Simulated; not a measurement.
Isolated molecules relaxed with PBE0-D4/def2-TZVP; ΔE leaves out vibrations. CCSD(T)/CBS is the MP2 limit (def2-TZVPP, def2-QZVPP) plus CCSD(T) − MP2 in def2-TZVPP, frozen cores. This one scheme is used for every species. DFT in def2-TZVPP. Each species was taken in one conformer, which may not be the lowest.

`C=CNCC` + `BO` → `BOC=C` + `CCN`  (substitution at a C–N bond)

`C=CNCC`:

```xyz
14

C    -0.918   -0.528    2.212
C    -0.183   -0.727    1.117
N     0.706    0.151    0.542
C     0.952    0.083   -0.881
C    -0.181    0.614   -1.747
H    -1.519   -1.329    2.617
H    -0.916    0.419    2.742
H    -0.218   -1.690    0.611
H     0.664    1.088    0.913
H     1.876    0.629   -1.094
H     1.151   -0.964   -1.130
H    -1.105    0.064   -1.557
H    -0.371    1.670   -1.536
H     0.062    0.522   -2.809
```

`BO`:

Z-matrix (Å, degrees):
```
B
O 1 1.348
H 1 1.196 2 116.8
H 1 1.202 2 120.7 3 -180.0
H 2 0.961 1 113.5 3 180.0
```

`BOC=C`:

Cartesian coordinates in Å:
```
B 1.631 -0.167 -0.811
O 0.377 0.305 -0.642
C -0.417 -0.097 0.394
C -1.642 0.371 0.547
H 2.238 0.251 -1.750
H 2.077 -0.966 -0.034
H 0.041 -0.820 1.065
H -2.245 0.033 1.378
H -2.059 1.091 -0.146
```

`CCN`:

Z-matrix (Å, degrees):
```
C
C 1 1.521
H 1 1.094 2 110.9
H 1 1.094 2 111.5 3 120.1
H 1 1.094 2 110.9 3 -119.7
N 2 1.454 1 115.8 3 59.8
H 2 1.095 1 109.6 3 -178.0
H 2 1.095 1 109.6 3 -62.3
H 6 1.013 2 110.3 1 -58.7
H 6 1.013 2 110.3 1 58.7
```

```json
{"level": "B2PLYP", "ΔE (kcal/mol)": "7.7"}
{"level": "r2SCAN", "ΔE (kcal/mol)": "8.5"}
{"level": "MP2/def2-TZVPP", "ΔE (kcal/mol)": "9.2"}
{"level": "CCSD(T)/def2-TZVPP", "ΔE (kcal/mol)": "7.6"}
```

Question: What does CCSD(T)/CBS give? (Estimate.)

Answer: The calculation gave: +7.7 kcal/mol. The listed levels differ from it by 0.0, 0.8, 1.5, -0.1 kcal/mol.

Largest T1 diagnostic among the species: 0.014.

In def2-TZVPP, CCSD(T) changes the Hartree–Fock value by +1.9 kcal/mol (the triples alone add +0.3 kcal/mol) and MP2 changes it by +3.5 kcal/mol. The D4 term adds +1.0 kcal/mol with B3LYP and +0.6 kcal/mol with PBE0; it sums over pairs of atoms, weighted by their polarisabilities, and B3LYP, whose exchange is more repulsive, gets the larger term.

B3LYP here is the variant with VWN-RPA as its local correlation; programs differ in this.

CCSD(T)/CBS has its own doubt, a few kJ/mol and more with outer-core shells, so smaller differences from it don't rank the levels.

Wall times of runs on species here (5 to 14 atoms): PBE0-D4/def2-TZVPP single point (4 runs), 0.65 to 2.2 s each on 2 to 4 threads, plus one NVIDIA H100 GPU for one of the runs; PBE0-D4/def2-TZVP relaxation (4 runs), 3.9 to 16 s each on 2 to 4 threads, plus one NVIDIA H100 GPU for one of the runs; CCSD(T)/def2-TZVPP single point (4 runs), 2.5 to 19 s each on 2 to 4 threads, plus one NVIDIA H100 GPU for one of the runs; CCSD(T)/def2-QZVPP single point, 37 s on 2 threads. The processor was AMD EPYC 7R13 (where recorded). Some hosts and some GPUs were shared with other jobs. The program was a development build.
